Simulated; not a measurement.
Intended: C$_{7}$H$_{5}$N, charge +1, doublet, geometry from GFN2-xTB (a state made from the parent by changing its charge; the spin is typed, not shown lowest), CAM-B3LYP/STO-3G.

The input:
Input:
```yaml
crystal:
  periodic: [false, false, false]
  atoms:
    - {symbol: N, position_ang: [3.09447207, 0.54569994, 0.08552880]}
    - {symbol: C, position_ang: [1.97027113, 0.34405098, 0.09827211]}
    - {symbol: C, position_ang: [0.58290560, 0.10911407, -0.06534538]}
    - {symbol: C, position_ang: [-0.29752988, 1.20037873, 0.01070762]}
    - {symbol: C, position_ang: [-1.64940850, 0.93943794, 0.12467921]}
    - {symbol: C, position_ang: [-2.09840019, -0.37517664, 0.00812351]}
    - {symbol: C, position_ang: [-1.22169602, -1.45682642, -0.06125818]}
    - {symbol: C, position_ang: [0.13389680, -1.21669448, -0.17684443]}
    - {symbol: H, position_ang: [0.07376209, 2.21515404, 0.03562928]}
    - {symbol: H, position_ang: [-2.34191656, 1.75993276, 0.25167831]}
    - {symbol: H, position_ang: [-3.15939126, -0.55266667, -0.14507906]}
    - {symbol: H, position_ang: [-1.58608738, -2.47460941, -0.07689969]}
    - {symbol: H, position_ang: [0.83209500, -2.03341530, -0.29403714]}
basis:
  gaussian:
    orbitals: STO-3G
hamiltonian:
  xc: cam_b3lyp
total_charge: 1
magnetization: {spin_polarized: true, initial_magnetization: 1}
accuracy: tight
```

It wrote (shortened):

```
Error: YAML parse error: error: line 24 column 1: unknown variant `tight`, expected one of low, medium, high
  --> <input>:24:1
   |
22 | total_charge: 1
23 | magnetization: {spin_polarized: true, initial_magnetization: 1}
24 | accuracy: tight
   | ^ unknown variant `tight`, expected one of low, medium, high
```

Q: Diagnose this run.

A: accuracy has a value that isn't offered. The program stops before any SCF cycle: `Error: YAML parse error: error: line 24 column 1: unknown variant 'tight', expected one of low, medium, high`. Mend: low, medium or high.
```diff
 magnetization: {spin_polarized: true, initial_magnetization: 1}
-accuracy: tight
```
The mended run converges to -319.92920 Eh.
